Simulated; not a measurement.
Reaction (formal exchange of groups at the Se–B bond): `NB[SeH]` + `C=C(S)CF` → `C=C(S)C[SeH]` + `NBF`

Computed with an electronic-structure code on PBE0-D4/def2-TZVP structures; ΔE is electronic, products minus reactants. CBS: MP2 limit from def2 TZ/QZ plus the TZ coupled-cluster correction, frozen cores. This one scheme is used for every species. Functionals use def2-TZVPP. B3LYP here is the variant with VWN-RPA as its local correlation; programs differ in this. For Se outer-core shells are correlated without core-valence functions, which leaves a few kJ/mol of doubt a bond. Scalar relativity is left out up to krypton. Each species was taken in one conformer, which may not be the lowest.

```tsv
level	ΔE (kcal/mol)	difference from CCSD(T)/CBS
r2SCAN-D4	-26.4	1.8
PBE0-D4	-26.5	1.7
B3LYP-D4	-28.0	0.2
ωB97M-V	-27.1	1.1
PBE	-25.4	2.8
r2SCAN	-26.2	2.0
PBE0	-25.6	2.6
CCSD/def2-TZVPP	-27.8	0.4
MP2/CBS(def2)	-30.5	-2.3
CCSD/CBS(def2)	-27.8	0.4
CCSD(T)/CBS	-28.2	0
```

Largest T1 diagnostic among the species: 0.012.

In def2-TZVPP, CCSD(T) changes the Hartree–Fock value by −2.4 kcal/mol (the triples alone add −0.4 kcal/mol) and MP2 changes it by −4.7 kcal/mol. The D4 term adds −1.6 kcal/mol with B3LYP and −0.9 kcal/mol with PBE0; it sums over pairs of atoms, weighted by their polarisabilities, and B3LYP, whose exchange is more repulsive, gets the larger term.

CCSD(T)/CBS has its own doubt, a few kJ/mol and more with outer-core shells, so smaller differences from it don't rank the levels.

Wall-clock times of runs on species here (6 to 11 atoms): PBE0-D4/def2-TZVPP single point (4 runs), 0.45 to 4.8 s each; r2SCAN-D4/def2-TZVPP single point (4 runs), 0.8 to 7 s each; PBE0-D4/def2-TZVP relaxation (4 runs), 3 to 90 s each; CCSD(T)/def2-TZVPP single point (4 runs), 3.1 s to 5.7 min each. They ran on 2 to 4 threads of Arm Neoverse V1 (where recorded). Some hosts were shared with other jobs. The program was a development build.
